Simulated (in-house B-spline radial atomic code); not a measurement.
Whole-atom quantities along the 55-electron series, configuration [Kr] 4d10 4f9. Breit and QED terms are first order and not part of the total energy; the density at the nucleus is averaged over the nuclear charge. Computed with a B-spline radial code for spherical atoms: Dirac-Hartree-Fock, average of the configuration, finite nuclei.

For ions that NIST doesn't list, the configuration is carried over from the isoelectronic series.

```json
{"ion": "Bi28+", "Z": "83", "E/Z² (Eh)": "-3.0772", "Σ<r²> (bohr²)": "5.3239", "n(0)/Z³ (bohr⁻³)": "4.6617", "Lamb diamagnetic shielding (ppm)": "11103.9", "repulsion over attraction": "0.11396", "Breit energy (eV)": "682.44", "self-energy (eV)": "598.54", "vacuum polarisation (eV)": "-123.04", "Dirac less non-relativistic energy (Eh)": "-1465.88"}
{"ion": "Po29+", "Z": "84", "E/Z² (Eh)": "-3.0938", "Σ<r²> (bohr²)": "5.1107", "n(0)/Z³ (bohr⁻³)": "4.8592", "Lamb diamagnetic shielding (ppm)": "11309.8", "repulsion over attraction": "0.11258", "Breit energy (eV)": "711.78", "self-energy (eV)": "628.39", "vacuum polarisation (eV)": "-131.11", "Dirac less non-relativistic energy (Eh)": "-1549.52"}
{"ion": "At30+", "Z": "85", "E/Z² (Eh)": "-3.1104", "Σ<r²> (bohr²)": "4.9102", "n(0)/Z³ (bohr⁻³)": "5.0955", "Lamb diamagnetic shielding (ppm)": "11518.8", "repulsion over attraction": "0.11121", "Breit energy (eV)": "742.1", "self-energy (eV)": "659.54", "vacuum polarisation (eV)": "-139.74", "Dirac less non-relativistic energy (Eh)": "-1637.27"}
{"ion": "Rn31+", "Z": "86", "E/Z² (Eh)": "-3.127", "Σ<r²> (bohr²)": "4.7215", "n(0)/Z³ (bohr⁻³)": "5.2663", "Lamb diamagnetic shielding (ppm)": "11730.2", "repulsion over attraction": "0.10986", "Breit energy (eV)": "773.34", "self-energy (eV)": "692.02", "vacuum polarisation (eV)": "-148.75", "Dirac less non-relativistic energy (Eh)": "-1728.73"}
{"ion": "Fr32+", "Z": "87", "E/Z² (Eh)": "-3.1436", "Σ<r²> (bohr²)": "4.5435", "n(0)/Z³ (bohr⁻³)": "5.5145", "Lamb diamagnetic shielding (ppm)": "11945.1", "repulsion over attraction": "0.10852", "Breit energy (eV)": "805.63", "self-energy (eV)": "725.96", "vacuum polarisation (eV)": "-158.47", "Dirac less non-relativistic energy (Eh)": "-1824.84"}
{"ion": "Ra33+", "Z": "88", "E/Z² (Eh)": "-3.1603", "Σ<r²> (bohr²)": "4.3755", "n(0)/Z³ (bohr⁻³)": "5.7662", "Lamb diamagnetic shielding (ppm)": "12163.3", "repulsion over attraction": "0.10719", "Breit energy (eV)": "838.94", "self-energy (eV)": "761.41", "vacuum polarisation (eV)": "-168.79", "Dirac less non-relativistic energy (Eh)": "-1925.36"}
{"ion": "Ac34+", "Z": "89", "E/Z² (Eh)": "-3.1769", "Σ<r²> (bohr²)": "4.2166", "n(0)/Z³ (bohr⁻³)": "6.0755", "Lamb diamagnetic shielding (ppm)": "12385.2", "repulsion over attraction": "0.10587", "Breit energy (eV)": "873.34", "self-energy (eV)": "798.45", "vacuum polarisation (eV)": "-179.86", "Dirac less non-relativistic energy (Eh)": "-2030.81"}
{"ion": "Th35+", "Z": "90", "E/Z² (Eh)": "-3.1936", "Σ<r²> (bohr²)": "4.0662", "n(0)/Z³ (bohr⁻³)": "6.3073", "Lamb diamagnetic shielding (ppm)": "12609.8", "repulsion over attraction": "0.10457", "Breit energy (eV)": "908.77", "self-energy (eV)": "837.12", "vacuum polarisation (eV)": "-191.41", "Dirac less non-relativistic energy (Eh)": "-2140.55"}
{"ion": "Pa36+", "Z": "91", "E/Z² (Eh)": "-3.2104", "Σ<r²> (bohr²)": "3.9237", "n(0)/Z³ (bohr⁻³)": "6.6759", "Lamb diamagnetic shielding (ppm)": "12839.2", "repulsion over attraction": "0.10327", "Breit energy (eV)": "945.41", "self-energy (eV)": "877.56", "vacuum polarisation (eV)": "-204.02", "Dirac less non-relativistic energy (Eh)": "-2256.1"}
{"ion": "U37+", "Z": "92", "E/Z² (Eh)": "?", "Σ<r²> (bohr²)": "?", "n(0)/Z³ (bohr⁻³)": "?", "Lamb diamagnetic shielding (ppm)": "?", "repulsion over attraction": "?", "Breit energy (eV)": "?", "self-energy (eV)": "?", "vacuum polarisation (eV)": "?", "Dirac less non-relativistic energy (Eh)": "?"}
{"ion": "Np38+", "Z": "93", "E/Z² (Eh)": "-3.244", "Σ<r²> (bohr²)": "3.6599", "n(0)/Z³ (bohr⁻³)": "7.3415", "Lamb diamagnetic shielding (ppm)": "13308.7", "repulsion over attraction": "0.10071", "Breit energy (eV)": "1022.1", "self-energy (eV)": "964.07", "vacuum polarisation (eV)": "-231.38", "Dirac less non-relativistic energy (Eh)": "-2502.47"}
{"ion": "Pu39+", "Z": "94", "E/Z² (Eh)": "?", "Σ<r²> (bohr²)": "?", "n(0)/Z³ (bohr⁻³)": "?", "Lamb diamagnetic shielding (ppm)": "?", "repulsion over attraction": "?", "Breit energy (eV)": "?", "self-energy (eV)": "?", "vacuum polarisation (eV)": "?", "Dirac less non-relativistic energy (Eh)": "?"}
{"ion": "Am40+", "Z": "95", "E/Z² (Eh)": "?", "Σ<r²> (bohr²)": "?", "n(0)/Z³ (bohr⁻³)": "?", "Lamb diamagnetic shielding (ppm)": "?", "repulsion over attraction": "?", "Breit energy (eV)": "?", "self-energy (eV)": "?", "vacuum polarisation (eV)": "?", "Dirac less non-relativistic energy (Eh)": "?"}
{"ion": "Cm41+", "Z": "96", "E/Z² (Eh)": "-3.2951", "Σ<r²> (bohr²)": "3.3107", "n(0)/Z³ (bohr⁻³)": "8.4954", "Lamb diamagnetic shielding (ppm)": "14045.4", "repulsion over attraction": "0.096936", "Breit energy (eV)": "1146.43", "self-energy (eV)": "1109.43", "vacuum polarisation (eV)": "-279.49", "Dirac less non-relativistic energy (Eh)": "-2915.64"}
{"ion": "Bk42+", "Z": "97", "E/Z² (Eh)": "-3.3123", "Σ<r²> (bohr²)": "3.2051", "n(0)/Z³ (bohr⁻³)": "8.9522", "Lamb diamagnetic shielding (ppm)": "14300.8", "repulsion over attraction": "0.095696", "Breit energy (eV)": "1190.53", "self-energy (eV)": "1162.36", "vacuum polarisation (eV)": "-297.78", "Dirac less non-relativistic energy (Eh)": "-3066.18"}
{"ion": "Cf43+", "Z": "98", "E/Z² (Eh)": "-3.3297", "Σ<r²> (bohr²)": "3.1043", "n(0)/Z³ (bohr⁻³)": "9.4099", "Lamb diamagnetic shielding (ppm)": "14561.1", "repulsion over attraction": "0.094465", "Breit energy (eV)": "1236", "self-energy (eV)": "1217.64", "vacuum polarisation (eV)": "-317.19", "Dirac less non-relativistic energy (Eh)": "-3223.31"}
{"ion": "Es44+", "Z": "99", "E/Z² (Eh)": "-3.3472", "Σ<r²> (bohr²)": "3.0081", "n(0)/Z³ (bohr⁻³)": "9.9204", "Lamb diamagnetic shielding (ppm)": "14827", "repulsion over attraction": "0.09324", "Breit energy (eV)": "1282.93", "self-energy (eV)": "1275.43", "vacuum polarisation (eV)": "-338.01", "Dirac less non-relativistic energy (Eh)": "-3387.7"}
{"ion": "Fm45+", "Z": "100", "E/Z² (Eh)": "-3.3648", "Σ<r²> (bohr²)": "2.9161", "n(0)/Z³ (bohr⁻³)": "10.431", "Lamb diamagnetic shielding (ppm)": "15098.4", "repulsion over attraction": "0.092025", "Breit energy (eV)": "1331.32", "self-energy (eV)": "1335.86", "vacuum polarisation (eV)": "-360.11", "Dirac less non-relativistic energy (Eh)": "-3559.24"}
{"ion": "Md46+", "Z": "101", "E/Z² (Eh)": "-3.3826", "Σ<r²> (bohr²)": "2.8281", "n(0)/Z³ (bohr⁻³)": "11.011", "Lamb diamagnetic shielding (ppm)": "15376.1", "repulsion over attraction": "0.090814", "Breit energy (eV)": "1381.28", "self-energy (eV)": "1399.13", "vacuum polarisation (eV)": "-383.86", "Dirac less non-relativistic energy (Eh)": "-3738.77"}
{"ion": "No47+", "Z": "102", "E/Z² (Eh)": "-3.4006", "Σ<r²> (bohr²)": "2.7438", "n(0)/Z³ (bohr⁻³)": "11.63", "Lamb diamagnetic shielding (ppm)": "15660.3", "repulsion over attraction": "0.089609", "Breit energy (eV)": "1432.84", "self-energy (eV)": "1465.41", "vacuum polarisation (eV)": "-409.26", "Dirac less non-relativistic energy (Eh)": "-3926.39"}
{"ion": "Lr48+", "Z": "103", "E/Z² (Eh)": "-3.4187", "Σ<r²> (bohr²)": "2.6631", "n(0)/Z³ (bohr⁻³)": "12.229", "Lamb diamagnetic shielding (ppm)": "15950.4", "repulsion over attraction": "0.088415", "Breit energy (eV)": "1485.99", "self-energy (eV)": "1534.89", "vacuum polarisation (eV)": "-436.16", "Dirac less non-relativistic energy (Eh)": "-4121.96"}
{"ion": "Rf49+", "Z": "104", "E/Z² (Eh)": "-3.4371", "Σ<r²> (bohr²)": "2.5858", "n(0)/Z³ (bohr⁻³)": "12.933", "Lamb diamagnetic shielding (ppm)": "16248.3", "repulsion over attraction": "0.087221", "Breit energy (eV)": "1540.92", "self-energy (eV)": "1607.89", "vacuum polarisation (eV)": "-465.22", "Dirac less non-relativistic energy (Eh)": "-4326.85"}
{"ion": "Db50+", "Z": "105", "E/Z² (Eh)": "-3.4557", "Σ<r²> (bohr²)": "2.5116", "n(0)/Z³ (bohr⁻³)": "13.686", "Lamb diamagnetic shielding (ppm)": "16553.8", "repulsion over attraction": "0.086033", "Breit energy (eV)": "1597.63", "self-energy (eV)": "1684.66", "vacuum polarisation (eV)": "-496.35", "Dirac less non-relativistic energy (Eh)": "-4540.99"}
{"ion": "Sg51+", "Z": "106", "E/Z² (Eh)": "-3.4745", "Σ<r²> (bohr²)": "2.4403", "n(0)/Z³ (bohr⁻³)": "14.494", "Lamb diamagnetic shielding (ppm)": "16867.2", "repulsion over attraction": "0.084848", "Breit energy (eV)": "1656.2", "self-energy (eV)": "1765.54", "vacuum polarisation (eV)": "-529.71", "Dirac less non-relativistic energy (Eh)": "-4764.81"}
```

**Question.** Fill in the row of U37+.

**Answer.** E/Z² (Eh): -3.2271; Σ<r²> (bohr²): 3.7884; n(0)/Z³ (bohr⁻³): 6.9067; Lamb diamagnetic shielding (ppm): 13071; repulsion over attraction: 0.10199; Breit energy (eV): 983.09; self-energy (eV): 919.81; vacuum polarisation (eV): -217; Dirac less non-relativistic energy (Eh): -2375.94.

**Question.** Fill in the row of Pu39+.

**Answer.** E/Z² (Eh): -3.2609; Σ<r²> (bohr²): 3.5378; n(0)/Z³ (bohr⁻³): 7.6038; Lamb diamagnetic shielding (ppm): 13548.7; repulsion over attraction: 0.099449; Breit energy (eV): 1062.18; self-energy (eV): 1010.34; vacuum polarisation (eV): -246.09; Dirac less non-relativistic energy (Eh): -2633.45.

**Question.** Fill in the row of Am40+.

**Answer.** E/Z² (Eh): -3.2779; Σ<r²> (bohr²): 3.4215; n(0)/Z³ (bohr⁻³): 7.9922; Lamb diamagnetic shielding (ppm): 13794.2; repulsion over attraction: 0.098192; Breit energy (eV): 1103.62; self-energy (eV): 1058.76; vacuum polarisation (eV): -262.1; Dirac less non-relativistic energy (Eh): -2771.1.

**Question.** With what power of Z does the column «Breit energy (eV)» change over this range?

**Answer.** A fit of the logarithm of its size against log Z from Z = 83 to 106 has slope 3.62.

Run times: 48 timed runs behind this took 0.05 to 1.5 s of wall time each (median 0.36 s), on one thread (processor not recorded).
